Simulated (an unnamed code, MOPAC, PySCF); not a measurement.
Noncovalent pair: HI (SMILES I) (first 2 atoms) with Si2H6 (SMILES [SiH3][SiH3]); geometry from B3LYP-D3(BJ)/def2-TZVP, rigid monomers moved along the line of their centres of mass till H2···Si3 is 3.54 Å.
(charge 0, multiplicity 1):
```tsv
atom	x (Å)	y (Å)	z (Å)
I	-0.6121	-0.3548	-0.5704
H	0.3242	-0.2524	0.7434
Si	-0.3664	0.0632	4.2008
Si	0.1280	0.2463	6.4849
H	-1.1856	-1.1422	3.9317
H	0.8924	-0.0505	3.4184
H	-1.0994	1.2586	3.7212
H	-1.1247	0.3650	7.2697
H	0.9625	1.4468	6.7328
H	0.8682	-0.9533	6.9453
```

Monomers are frozen at their geometry in the pair; levels with a basis set take the counterpoise correction.

Cores are frozen in the correlated methods. Filled d and f shells under p-block atoms count as core. CBS: X⁻³ extrapolation of the correlation energy, Hartree–Fock from the larger set. The state reached by PM3 isn't checked.

Programs: unnamed code (Gaussian orbitals); MOPAC for PM3 (differences of heats of formation); PySCF for the dispersion terms.  In def2 rows elements past Kr take small-core potentials, without spin–orbit coupling.

```csv
level,interaction energy (kJ/mol)
PM3,-3.8
HF/def2-TZVPPD,1.0
PBE/def2-TZVPPD,-1.8
r2SCAN-D4/def2-TZVPPD,-2.9
B3LYP-D3(BJ)/def2-TZVPPD,…
B3LYP-D4/def2-TZVPPD,-2.6
MP2/def2-SVPD,-3.1
MP2/def2-TZVPPD,-3.4
"MP2/CBS(def2-SVPD, def2-TZVPPD) + ΔCCSD(T)/def2-SVPD",-3.3
```

Q: What belongs in the gaps?

A: 
- B3LYP-D3(BJ)/def2-TZVPPD, interaction energy (kJ/mol): -4.3

The unnamed code is a program for electronic structure.
